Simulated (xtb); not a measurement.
xtb input (GFN2-xTB):

```bash
xtb mol.xyz --gfn 2 --sp --chrg 1 --uhf 1
```
mol.xyz:
```
3

Hf    -0.06483973    -0.17617913    -0.11732038
O      1.30017240     0.97736726    -0.30652361
O     -0.71661485     0.60824491     1.36240707
```

End of the output:

```
         :::::::::::::::::::::::::::::::::::::::::::::::::::::
         ::                     SUMMARY                     ::
         :::::::::::::::::::::::::::::::::::::::::::::::::::::
         :: total energy              -8.955444329435 Eh    ::
         :: gradient norm              0.040504379297 Eh/a0 ::
         :: HOMO-LUMO gap              3.445234086026 eV    ::
         ::.................................................::
         :: SCC energy                -8.983140240674 Eh    ::
         :: -> isotropic ES            0.090221188494 Eh    ::
         :: -> anisotropic ES          0.007789948768 Eh    ::
         :: -> anisotropic XC         -0.016994438117 Eh    ::
         :: -> dispersion             -0.001056251644 Eh    ::
         :: repulsion energy           0.027695911239 Eh    ::
         :: add. restraining           0.000000000000 Eh    ::
         :: total charge               1.000000000000 e     ::
         :::::::::::::::::::::::::::::::::::::::::::::::::::::

           -------------------------------------------------
          |                Property Printout                |
           -------------------------------------------------

    * Orbital Energies and Occupations

         #    Occupation            Energy/Eh            Energy/eV
      -------------------------------------------------------------
         1        2.0000           -1.0314320             -28.0667
         2        2.0000           -0.9634270             -26.2162
         3        2.0000           -0.8473653             -23.0580
         4        2.0000           -0.7873959             -21.4261
         5        2.0000           -0.7633807             -20.7726
         6        1.9968           -0.7460668             -20.3015
         7        1.7922           -0.7418976             -20.1881
         8        1.2110           -0.7393729             -20.1194 (HOMO)
         9                         -0.6127629             -16.6741 (LUMO)
        10                         -0.5481278             -14.9153
        11                         -0.5378822             -14.6365
        12                         -0.5367232             -14.6050
        13                         -0.4931476             -13.4192
        14                         -0.4914486             -13.3730
        15                         -0.4588302             -12.4854
        16                         -0.2081300              -5.6635
        17                         -0.1295995              -3.5266
      -------------------------------------------------------------
                  HL-Gap            0.1266100 Eh            3.4452 eV
             Fermi-level           -0.7083469 Eh          -19.2751 eV

     #   Z          covCN         q      C6AA      α(0)
     1  72 Hf       1.397     1.210   539.484    63.670
     2   8 O        0.699    -0.105    16.638     5.465
     3   8 O        0.699    -0.105    16.638     5.465

 Mol. C6AA /au·bohr⁶  :        936.170737
 Mol. C8AA /au·bohr⁸  :     131436.085789
 Mol. α(0) /au        :         74.600628

Wiberg/Mayer (AO) data.
largest (>0.10) Wiberg bond orders for each atom

 ---------------------------------------------------------------------------
     #   Z sym  total        # sym  WBO       # sym  WBO       # sym  WBO
 ---------------------------------------------------------------------------
     1  72 Hf   3.438 --     2 O    1.719     3 O    1.719
     2   8 O    2.191 --     1 Hf   1.719     3 O    0.472
     3   8 O    2.191 --     1 Hf   1.719     2 O    0.472
 ---------------------------------------------------------------------------

Topologies differ in total number of bonds
Writing topology from bond orders to xtbtopo.mol

molecular dipole:
                 x           y           z       tot (Debye)
 q only:       -0.264      -0.718      -0.478
   full:       -0.743      -2.019      -1.344       6.448
molecular quadrupole (traceless):
                xx          xy          yy          xz          yz          zz
 q only:       -0.291      -0.396       0.378       0.823      -0.164      -0.086
Note: The following floating-point exceptions are signalling: IEEE_UNDERFLOW_FLAG IEEE_DENORMAL
normal termination of xtb
  q+dip:       -0.873      -0.363       1.102       1.680       0.321      -0.229
   full:       -0.778      -1.905       1.040       3.010      -1.272      -0.262

           -------------------------------------------------
          | TOTAL ENERGY               -8.955444329435 Eh   |
          | GRADIENT NORM               0.040504379297 Eh/α |
          | HOMO-LUMO GAP               3.445234086026 eV   |
           -------------------------------------------------

------------------------------------------------------------------------
------------------------------------------------------------------------
 total:
 SCF:
```
